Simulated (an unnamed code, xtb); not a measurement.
PBE against PBE0 for cyclohexasilane, multiplicity 1. Each level is taken at its own relaxed geometries (xtb for GFN2-xTB; the unnamed code for the rest; where no basis is named, def2-SVP; DFT functionals carry a dispersion term only where D3 is named).

The structure compared is the lowest at PBE0 among those that both levels reach and that pass the checks made (modes over 15 cm⁻¹, clear bonding, no singlet with degenerate open orbitals and, where defined, T1 under 0.022 for singlets or 0.03 for open shells and <S²> within 0.1 of the pure value). Its geometry at PBE0:

```xyz
18

Si    -1.5650    -1.5679     0.3972
Si    -2.1514     0.6291    -0.2014
Si    -0.4717     1.5400    -1.5718
Si     1.5652     1.5678    -0.3973
Si     2.1513    -0.6293     0.2012
Si     0.4717    -1.5398     1.5720
H     -1.3957    -2.3821    -0.8490
H     -2.6434    -2.1938     1.2270
H     -3.4737     0.6488    -0.9045
H     -2.2656     1.4571     1.0421
H     -0.3186     0.6799    -2.7890
H     -0.8440     2.9216    -2.0142
H      2.6437     2.1935    -1.2271
H      1.3961     2.3820     0.8489
H      3.4736    -0.6493     0.9042
H      2.2652    -1.4573    -1.0422
H      0.3185    -0.6793     2.7889
H      0.8440    -2.9213     2.0148
```
Charge 0, spin multiplicity 1.

```json
[
 {"quantity": "mean Si–H bond (Å)", "GFN2-xTB": "1.471", "PBE": "1.509", "PBE0": "1.498", "PBE − PBE0": "+0.011"},
 {"quantity": "mean Si–Si bond (Å)", "GFN2-xTB": "2.326", "PBE": "2.360", "PBE0": "2.351", "PBE − PBE0": "+0.009"},
 {"quantity": "highest mode (cm⁻¹)", "GFN2-xTB": "2176", "PBE": "2157", "PBE0": "2224", "PBE − PBE0": "-66"},
 {"quantity": "harmonic zero-point energy (kcal/mol)", "GFN2-xTB": "61.33", "PBE": "62.84", "PBE0": "64.94", "PBE − PBE0": "-2.10"}
]
```

The ab initio and DFT runs are restricted. PBE started from a stationary point reached with GFN2-xTB; PBE0 started from a stationary point reached with GFN2-xTB. Only some starts were tried; other isomers or loose complexes may lie lower. Modes are matched by rank, not by symmetry. 

PBE0 is itself an approximate functional, so these are differences between two approximations. Differences are taken before rounding.
Bonds are judged by distance (1.2 times the sum of covalent radii, 1.32 for bridging hydrogen, 1.5 where pieces are held stiffly; atoms across a flat four-ring of two O, N, S or halogen bridges, and doubly bridged s-block atoms, are not joined).
